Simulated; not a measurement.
Effect of the nuclear size on neutral californium, [Rn] 5f10 7s2. Method: Dirac Kohn-Sham, BLYP, spin-unpolarised, spherical densities, finite nucleus; open shells are shared between the two j in proportion to 2j + 1; Fermi nuclear charge, rms radius 5.84 fm; computed with a radial shooting solver on a logarithmic mesh with Libxc functionals. The rms radius is varied about that value; shifts are against it.

[
 {"rms radius (fm)": "4.9319", "total energy shift (eV)": "-191", "density at nucleus (e/bohr^3)": "1.15e+07", "1s1/2 shift (meV)": "-72300", "2s1/2 shift (meV)": "-13000", "6s1/2 shift (meV)": "-42.9", "6p1/2 shift (meV)": "0.070", "7s1/2 shift (meV)": "-1.96", "5f7/2 shift (meV)": "6.00", "7p1/2 (empty) shift (meV)": "1.10"},
 {"rms radius (fm)": "5.3059", "total energy shift (eV)": "-114", "density at nucleus (e/bohr^3)": "1.096e+07", "1s1/2 shift (meV)": "-43100", "2s1/2 shift (meV)": "-7770", "6s1/2 shift (meV)": "-25.6", "6p1/2 shift (meV)": "0.038", "7s1/2 shift (meV)": "-1.17", "5f7/2 shift (meV)": "3.58", "7p1/2 (empty) shift (meV)": "0.657"},
 {"rms radius (fm)": "5.8435", "total energy shift (eV)": "0", "density at nucleus (e/bohr^3)": "1.028e+07", "1s1/2 shift (meV)": "0.000", "2s1/2 shift (meV)": "0.000", "6s1/2 shift (meV)": "0.000", "6p1/2 shift (meV)": "0.000", "7s1/2 shift (meV)": "0.000", "5f7/2 shift (meV)": "0.000", "7p1/2 (empty) shift (meV)": "0.000"},
 {"rms radius (fm)": "6.3636", "total energy shift (eV)": "114", "density at nucleus (e/bohr^3)": "9.717e+06", "1s1/2 shift (meV)": "43100", "2s1/2 shift (meV)": "7750", "6s1/2 shift (meV)": "25.5", "6p1/2 shift (meV)": "-0.028", "7s1/2 shift (meV)": "1.17", "5f7/2 shift (meV)": "-3.58", "7p1/2 (empty) shift (meV)": "-0.655"},
 {"rms radius (fm)": "6.8077", "total energy shift (eV)": "213", "density at nucleus (e/bohr^3)": "9.293e+06", "1s1/2 shift (meV)": "80800", "2s1/2 shift (meV)": "14500", "6s1/2 shift (meV)": "47.9", "6p1/2 shift (meV)": "-0.044", "7s1/2 shift (meV)": "2.19", "5f7/2 shift (meV)": "-6.71", "7p1/2 (empty) shift (meV)": "-1.23"}
]

Slopes of the eigenvalues against <r^2> in GHz/fm^2, as finite differences over the two radii next to the reference (eigenvalue slopes, not the field-shift constants of lines): 1s1/2 1690000, 2s1/2 304000, 6s1/2 1000, 6p1/2 -1.29, 7s1/2 45.8, 5f7/2 -140, 7p1/2 (empty) -25.7.

Timing: 5 timed runs behind this took 0.24 to 0.25 s of wall time each (median 0.25 s), on one thread (processor not recorded).
